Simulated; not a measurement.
At4+, configuration [Hg] 6p1.

Method: Dirac Kohn-Sham, PBEsol, spin-unpolarised, spherical densities, finite nucleus; open shells fill j = l - 1/2 first; Fermi nuclear charge, rms radius 5.5391 fm; computed with a radial shooting solver on a logarithmic mesh with Libxc functionals.

Energy parts (hartree):
part                       energy
total                 -22910.1830
kinetic                27007.5419
electron-nucleus      -58140.2641
Hartree                 8630.8112
exchange-correlation    -408.2721

Orbitals (lengths in bohr, moments of r in powers of bohr; <r^-3> diverges for s and p1/2):
orbital  occ.  eigenvalue (hartree)      <r>  <r^-3>       <r^4>      <r^2>  small-component weight
1s1/2       2             -3516.239  0.01530       -   2.960e-07  0.0003256                1.06e-01
2s1/2       2             -638.1919  0.06361       -  0.00004173   0.004858                2.46e-02
2p1/2       2             -614.1789  0.05197       -  0.00002436   0.003396                2.47e-02
2p3/2       4             -518.6913  0.06126   26560  0.00004103   0.004572                2.15e-02
3s1/2       2             -156.8493   0.1654       -    0.001498    0.03144                8.34e-03
3p1/2       2             -145.8864   0.1560       -    0.001287    0.02845                8.29e-03
3p3/2       4             -124.3632   0.1729    6366    0.001887    0.03471                7.35e-03
3d3/2       4             -106.3707   0.1498    1123    0.001223    0.02633                7.24e-03
3d5/2       6             -101.8426   0.1549   901.3    0.001369    0.02802                7.00e-03
4s1/2       2             -38.09828   0.3633       -     0.03201     0.1491                2.92e-03
4p1/2       2             -33.27433   0.3633       -     0.03334     0.1503                2.83e-03
4p3/2       4             -27.89528   0.3984    1601     0.04780     0.1804                2.46e-03
4d3/2       4             -20.04002   0.4001   259.0     0.05340     0.1847                2.26e-03
4d5/2       6             -19.03659   0.4111   202.8     0.05929     0.1948                2.17e-03
4f5/2       6              -8.79649   0.4148   46.55     0.07875     0.2043                1.81e-03
4f7/2       8              -8.55768   0.4207   43.96     0.08318     0.2101                1.78e-03
5s1/2       2              -8.35472   0.7890       -      0.6912     0.6969                8.38e-04
5p1/2       2              -6.62592   0.8338       -      0.8912     0.7823                7.50e-04
5p3/2       4              -5.52447   0.9190   324.3       1.318     0.9501                6.33e-04
5d3/2       4              -3.05338    1.091   38.74       2.908      1.359                4.49e-04
5d5/2       6              -2.90647    1.125   29.78       3.295      1.446                4.24e-04
6s1/2       2              -2.11346    1.812       -       18.96      3.657                1.81e-04
6p1/2       1              -1.66210    2.034       -       30.65      4.619                1.44e-04
6p3/2       0              -1.48961    2.226   51.38       43.53      5.524                1.23e-04

The highest occupied level is 6p1/2 at -45.228 eV. The electron density at the nucleus is 3.499e+06 e/bohr^3.

Run time: the calculation behind this needed 0.16 s on one thread (processor not recorded).
